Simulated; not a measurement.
Candidate structures and what became of them. TiI4. Multiplicity 1 throughout.

Calculation: PBE/def2-TZVP with def2 ECPs, restricted as run.

```
                                          start                                                                                                         first stationary point          final structure  point group  ΔE (kcal/mol)
-  --------------------------------------------  -----------------------------------------------------------------------------------------------------------------------------  -----------------------  -----------  -------------
A                                   tetrahedral                                                                                                                        minimum  same bonds, tetrahedral           Td            0.0
B                                 square planar  first-order saddle (D4h; square planar; against the end: I–Ti 2.64 against 2.55 Å; sorted bond angles differing by up to 71°)  same bonds, tetrahedral           Td            0.0
C  square pyramidal with the centre at the apex  first-order saddle (D4h; square planar; against the end: I–Ti 2.65 against 2.55 Å; sorted bond angles differing by up to 70°)  same bonds, tetrahedral           Td            0.0
D                                        seesaw                                                                                                                        minimum  same bonds, tetrahedral           Td            0.0
E                        trigonal monopyramidal                                                                                                                        minimum  same bonds, tetrahedral           Td            0.0
```

A symmetric start tends to keep its symmetry and may stop on a saddle point; such points were followed down their imaginary modes. ΔE is the electronic energy of the final structure above the lowest one found. Bonds are judged by distance (1.2 times the sum of covalent radii, 1.32 for bridging hydrogen, 1.5 where pieces are held stiffly; atoms across a flat four-ring of two O, N, S or halogen bridges, and doubly bridged s-block atoms, are not joined). These are local relaxations, not a global search.
